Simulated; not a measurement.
Results of a calculation; reference values are marked as such.
All-electron atom: I in [Kr] 4d10 5s2 5p5 (the NIST ground configuration). Code: a radial shooting solver on a logarithmic mesh with Libxc functionals. Model: scalar-relativistic Kohn-Sham, revPBE, spin-polarised, spherical densities, point nucleus; open shells are filled with parallel spins first (spin-orbit coupling, left out, can overturn this in heavy ions).

Local quantities along the radius. ELF = 1/(1 + alpha^2) is the electron localisation function; alpha = (tau - tau_W)/tau_unif compares the Pauli kinetic energy density with that of the uniform gas (summed over spins); r v_xc is r times the local exchange-correlation potential of spin up (hartree bohr); -r V(r) is the screened charge that the Kohn-Sham potential of spin up presents (atomic units); s = |grad rho|/(2 (3 pi^2)^(1/3) rho^(4/3)) is the reduced gradient. tau is taken from the large components.

r (bohr)	ELF	alpha	r v_xc	-r V(r)	s
0.001681	0.999	0.02402	-0.1282	52.58	0.6304
0.002242	0.999	0.02538	-0.1501	52.42	0.5766
0.00299	0.999	0.02787	-0.1790	52.22	0.5414
0.003988	0.999	0.03207	-0.2155	51.94	0.5221
0.005319	0.998	0.03912	-0.2598	51.57	0.5174
0.007095	0.997	0.05135	-0.3116	51.08	0.5274
0.009463	0.995	0.07398	-0.3686	50.45	0.5532
0.01262	0.986	0.1197	-0.4264	49.63	0.5968
0.01683	0.953	0.2220	-0.4777	48.59	0.6576
0.02245	0.820	0.4678	-0.5137	47.28	0.7180
0.02995	0.505	0.9892	-0.5310	45.65	0.7043
0.03994	0.319	1.461	-0.5518	43.65	0.5099
0.05327	0.451	1.103	-0.6588	41.30	0.3024
0.07105	0.702	0.6521	-0.8107	38.53	0.3118
0.09552	0.729	0.6102	-0.8972	35.21	0.4466
0.1274	0.453	1.098	-0.8828	31.54	0.5133
0.1699	0.346	1.375	-0.9172	27.57	0.2884
0.2266	0.657	0.7218	-1.141	23.52	0.2462
0.3023	0.753	0.5720	-1.209	19.47	0.4784
0.4032	0.351	1.360	-1.009	15.57	0.7125
0.5377	0.290	1.563	-1.006	12.01	0.2382
0.7172	0.751	0.5764	-1.263	8.849	0.3045
0.9566	0.669	0.7034	-1.212	6.099	0.6143
1.276	0.307	1.501	-0.9775	4.013	0.7969
1.702	0.395	1.238	-0.9685	2.661	0.5757
2.27	0.756	0.5686	-1.025	1.772	0.7025
3.027	0.725	0.6166	-0.8851	1.121	1.191
4.037	0.401	1.223	-0.5914	0.6409	2.206
5.385	0.079	3.424	-0.4723	0.4786	4.609
7.182	0.005	14.44	-0.3272	0.3276	12.41

On this mesh the ELF has minima near r = 0.040, 0.15, 0.47, 1.5 bohr, which separate the shells, and maxima near 0.082 (0.75), 0.30 (0.75), 0.83 (0.76), 2.6 (0.78).

The run behind this needed 0.29 s of wall time on one thread of Arm Neoverse N1. The host was shared with other jobs, which can slow a run.
